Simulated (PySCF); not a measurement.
Someone meant to run PySCF with HF/6-31G, IEF-PCM(water) on C2H2, charge -1, doublet, at a GFN2-xTB geometry (a state made from the parent by changing its charge; the spin is typed, not shown lowest).

Input for PySCF:
```python
from pyscf import gto, scf, solvent

mol = gto.Mole()
mol.atom = '''
    C    -0.55737955    0.14731545   -0.28782573
    C     0.63407151   -0.02825328    0.11123191
    H    -1.60380249   -0.15475819    0.06967351
    H     1.14365078   -0.55961485    0.98988941
'''
mol.basis = '6-31g'
mol.charge = -1
mol.spin = 1
mol.verbose = 3
mol.build()

mf = scf.UHF(mol)
mf = mf.PCM()
mf.with_solvent.method = 'IEF-PCM'
mf.with_solvent.eps = 'water'
mf.kernel()
```

It wrote (shortened):

```
WARN: PCM is an experimental feature. It is still in testing.
Features and APIs may be changed in the future.

Traceback (most recent call last):
  File "input.py", line 20, in <module>
  File "<string>", line 2, in kernel
  File "site-packages/pyscf/scf/hf.py", line 2099, in scf
  File "site-packages/pyscf/scf/hf.py", line 132, in kernel
  File "site-packages/pyscf/solvent/_attach_solvent.py", line 88, in get_veff
  File "site-packages/pyscf/solvent/ddcosmo.py", line 764, in kernel
  File "site-packages/pyscf/solvent/pcm.py", line 470, in _get_vind
  File "site-packages/pyscf/solvent/pcm.py", line 433, in build
TypeError: unsupported operand type(s) for -: 'str' and 'float'
```

Why isn't this the intended calculation, and what should change?

Eps was given the solvent's name. The run stops with an error: `TypeError: unsupported operand type(s) for -: 'str' and 'float'`. Mend: 78.3553.
```diff
 mf.with_solvent.method = 'IEF-PCM'
-mf.with_solvent.eps = 'water'
+mf.with_solvent.eps = 78.3553
 mf.kernel()
```
The mended run converges to -76.78399 Eh.
